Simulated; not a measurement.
Isolated molecules relaxed with PBE0-D4/def2-TZVP; ΔE leaves out vibrations. CBS: MP2 limit from def2 TZ/QZ plus the TZ coupled-cluster correction, frozen cores. Functionals use def2-TZVPP. def2 core potentials past Kr. For In, Se outer-core shells are correlated without core-valence functions, which leaves a few kJ/mol of doubt a bond. Scalar relativity is left out up to krypton. Each species was taken in one conformer, which may not be the lowest.

Reaction (redistribution): `[CH3][In]([Cl])[SeH]` + `O[SiH2]O[SiH2]F` → `[CH3][In]([F])[SeH]` + `O[SiH2]O[SiH2]Cl`

CCSD(T)/CBS gives +23.7 kcal/mol.

Q: Another level gave +20.6 kcal/mol. Which?
A. r2SCAN/def2-TZVPP
B. HF/def2-TZVPP
C. B2PLYP/def2-TZVPP
D. BLYP-D4/def2-TZVPP

A: D. BLYP-D4 20.6, B2PLYP 24.0, HF/def2-TZVPP 28.7, r2SCAN 22.5 kcal/mol.

Largest T1 diagnostic among the species: 0.013.

From PBE to PBE0 (25 % exact exchange), in def2-TZVPP and without D4, ΔE moves by +2.3 kcal/mol. Leaving LDA and LC-ωPBE aside and taking each functional with its dispersion term where it has one, the values, not all of them listed here, spread over 6.3 kcal/mol, from revPBE-D4 to BHLYP-D4. LDA lies +1.0 kcal/mol from PBE without D4.

CCSD(T)/CBS has its own doubt, a few kJ/mol and more with outer-core shells, so smaller differences from it don't rank the levels.

Wall-clock times of runs on species here (8 to 10 atoms): revPBE-D4/def2-TZVPP single point (4 runs), 1.9 to 2.1 s each; LC-wPBE/def2-TZVPP single point (2 runs), 2.9 to 3 s each; BHLYP-D4/def2-TZVPP single point (4 runs), 3.1 to 4 s each; CCSD(T)/def2-TZVPP single point (4 runs), 2.5 to 3.6 min each. They ran on 4 threads of Arm Neoverse V1 (where recorded). Some hosts were shared with other jobs. The program was a development build.
